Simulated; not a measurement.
# Redistribution: C2H3IO + C4H11N → C2H5NO + C4H9I

Species: C2H3IO (acetyl iodide) `CC(=O)I`, singlet; C4H11N (tert-butylamine) `CC(C)(C)N`, singlet; C2H5NO (acetamide) `CC(N)=O`, singlet; C4H9I `CC(C)(C)I`, singlet. The partners trade I for NH2; both sit on C, so the bond types are kept.

Shapes, held fixed at every level: PBE0-D4/def2-TZVP. Flexible molecules stand in one conformer, not always the lowest. Programs: an electronic-structure code. The zero-point and thermal change to 298 K, harmonic and unscaled (PBE0-D4/def2-TZVP), is +1.2 kJ/mol.

**What was measured.** Tabulated heats of formation (CRC Handbook of Chemistry and Physics): C2H3IO -126.4; C4H11N -121.0; C2H5NO -238.3; C4H9I -72.1 kJ/mol, which give ΔH(298 K) = -63.0 kJ/mol.

```json
{"level": "HF/def2-SVP", "kind": "Hartree–Fock", "ΔH (kJ/mol)": "-82.5", "computed − measured": "-19.5"}
{"level": "SPW92/def2-TZVPP", "kind": "LDA", "ΔH (kJ/mol)": "-63.3", "computed − measured": "-0.3"}
{"level": "PBE-D4/def2-TZVPP", "kind": "GGA", "ΔH (kJ/mol)": "-54.9", "computed − measured": "+8.1"}
{"level": "wB97X-V/def2-TZVPP", "kind": "range-separated hybrid", "ΔH (kJ/mol)": "-66.0", "computed − measured": "-3.0"}
{"level": "B2PLYP/def2-TZVPP", "kind": "double hybrid", "ΔH (kJ/mol)": "-59.7", "computed − measured": "+3.3"}
{"level": "CCSD/def2-TZVPP", "kind": "coupled cluster or CI", "ΔH (kJ/mol)": "-63.7", "computed − measured": "-0.7"}
{"level": "CCSD(T)/def2-TZVPP", "kind": "coupled cluster or CI", "ΔH (kJ/mol)": "-60.4", "computed − measured": "+2.6"}
```

Nearest: SPW92/def2-TZVPP (-0.3); farthest: HF/def2-SVP (-19.5). 6 of 7 levels lie within 10 kJ/mol. The heats of C2H3IO, C4H9I come from older tables and can be uncertain by 10 kJ/mol or more. For atoms past krypton def2 sets carry core potentials with scalar relativity. Correlated rows may include outer-core shells of I, which these sets cover unevenly.

Run times: 28 timed runs behind this (inputs of 7 to 16 atoms) took 0.75 s to 10 min of wall time each (median 4.5 s), on 2 to 4 threads of AMD EPYC 7R13 or Arm Neoverse V1 (where recorded), plus one NVIDIA H100 GPU for 7 of the runs. Some hosts and some GPUs were shared, and the program was a development build.
